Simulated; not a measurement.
`CCCOCF` + `[OH][InH2]` → `CC[O][InH2]` + `COCF`  (substitution at a C–C bond)

Gas-phase electronic energies from the program, PBE0-D4/def2-TZVP geometries. CCSD(T)/CBS is the MP2 limit (def2-TZVPP, def2-QZVPP) plus CCSD(T) − MP2 in def2-TZVPP, frozen cores. Functionals use def2-TZVPP. B3LYP here is the variant with VWN-RPA as its local correlation; programs differ in this. def2 core potentials past Kr. For In outer-core shells are correlated without core-valence functions, which leaves a few kJ/mol of doubt a bond. Each species was taken in one conformer, which may not be the lowest.

| level | ΔE (kcal/mol) | difference from CCSD(T)/CBS |
| --- | --- | --- |
| PBE-D4 | 13.2 | -1.2 |
| r2SCAN-D4 | 13.4 | -1.0 |
| PBE0-D4 | 13.9 | -0.5 |
| B3LYP-D4 | 12.6 | -1.8 |
| ωB97X-V | 13.7 | -0.7 |
| ωB97M-V | 14.2 | -0.2 |
| B2PLYP | 13.6 | -0.8 |
| PBE | 13.2 | -1.2 |
| r2SCAN | 13.3 | -1.1 |
| PBE0 | 13.9 | -0.5 |
| B3LYP | 12.7 | -1.7 |
| HF/def2-TZVPP | 12.4 | -2.0 |
| MP2/def2-TZVPP | 15.3 | 0.9 |
| SCS-MP2/def2-TZVPP | 14.3 | -0.1 |
| CCSD/def2-TZVPP | 14.2 | -0.2 |
| CCSD(T)/def2-TZVPP | 14.1 | -0.3 |
| HF/def2-QZVPP | 12.3 | -2.1 |
| MP2/def2-QZVPP | 15.4 | 1.0 |
| SCS-MP2/def2-QZVPP | 14.5 | 0.1 |
| HF/CBS(def2) | 12.3 | -2.1 |
| MP2/CBS(def2) | 15.5 | 1.1 |
| CCSD/CBS(def2) | 14.4 | 0.0 |
| CCSD(T)/CBS | 14.4 | 0 |

Largest T1 diagnostic among the species: 0.017.

In def2-TZVPP, CCSD(T) changes the Hartree–Fock value by +1.7 kcal/mol (the triples alone add −0.0 kcal/mol) and MP2 changes it by +2.9 kcal/mol.

CCSD(T)/CBS has its own doubt, a few kJ/mol and more with outer-core shells, so smaller differences from it don't rank the levels.

Wall-clock times of runs on species here (5 to 15 atoms): PBE0-D4/def2-TZVPP single point (4 runs), 0.96 to 4.4 s each on 2 to 4 threads, plus one NVIDIA H100 GPU for one of the runs; PBE0-D4/def2-TZVP vibrational analysis (3 runs), 24 s to 5.3 min each on 2 to 4 threads. They ran on AMD EPYC 7R13 or Arm Neoverse V1 (where recorded). Some hosts and some GPUs were shared with other jobs. The program was a development build.
